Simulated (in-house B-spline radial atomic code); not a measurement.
Inner levels of seaborgium as electrons are removed. A shift is the extra binding of the orbital against the neutral atom ([Rn] 5f14 6d4 7s2). Computed with an all-electron radial atomic-structure program (B-spline basis): non-relativistic Hartree-Fock, average of the configuration, point nuclei.

This level leaves out relativity, spin-orbit splitting included, which matters for heavy ions.

```tsv
ion	configuration	shift of 2s (eV)	shift of 1s (eV)	shift of 2p (eV)	radius of 2s (bohr)	radius of 1s (bohr)	radius of 2p (bohr)	Σ<r²> (bohr²)	change of density at nucleus (bohr⁻³)
Sg82+	[Ar] 3d6	6410.31	6618.06	6459.01	0.058967	0.014249	0.04966	0.27958	-4534.84
Sg83+	[Ar] 3d5	6658.34	6884.34	6712.01	0.058925	0.014249	0.049621	0.26288	-4232.96
Sg84+	[Ar] 3d4	6908.19	7152.92	6966.94	0.058882	0.014249	0.049581	0.24649	-3927.6
Sg85+	[Ar] 3d3	7159.84	7423.79	7223.82	0.058839	0.014249	0.049541	0.23041	-3618.73
Sg86+	[Ar] 3d2	7413.3	7696.94	7482.62	0.058795	0.014249	0.049501	0.21462	-3306.36
Sg87+	[Ar] 3d1	7668.55	7972.39	7743.35	0.05875	0.014249	0.049459	0.19913	-2990.47
Sg88+	[Ne] 3s2 3p6	7925.6	8250.12	8006	0.058705	0.014249	0.049418	0.18392	-2671.1
Sg89+	[Ne] 3s2 3p5	8157	8523.25	8243.56	0.058662	0.014248	0.049412	0.16392	-2335.66
Sg90+	[Ne] 3s2 3p4	8389.61	8798.11	8482.42	0.058618	0.014247	0.049377	0.14416	-1997.31
Sg91+	[Ne] 3s2 3p3	8623.43	9074.71	8722.59	0.058574	0.014245	0.049341	0.12465	-1656.01
Sg92+	[Ne] 3s2 3p2	8858.45	9353.04	8964.05	0.05853	0.014244	0.049305	0.10537	-1311.81
Sg93+	[Ne] 3s2 3p1	9094.68	9633.11	9206.81	0.058485	0.014243	0.049269	0.086332	-964.68
Sg94+	[Ne] 3s2	9332.1	9914.92	9450.87	0.05844	0.014242	0.049233	0.067522	-614.62
Sg95+	[Ne] 3s1	9550.26	10174.2	9681.18	0.058439	0.014241	0.049204	0.046644	-12576.6
```

Timing: 15 timed runs behind this needed 0.02 to 0.14 s of wall time each (median 0.04 s), on one thread (processor not recorded).
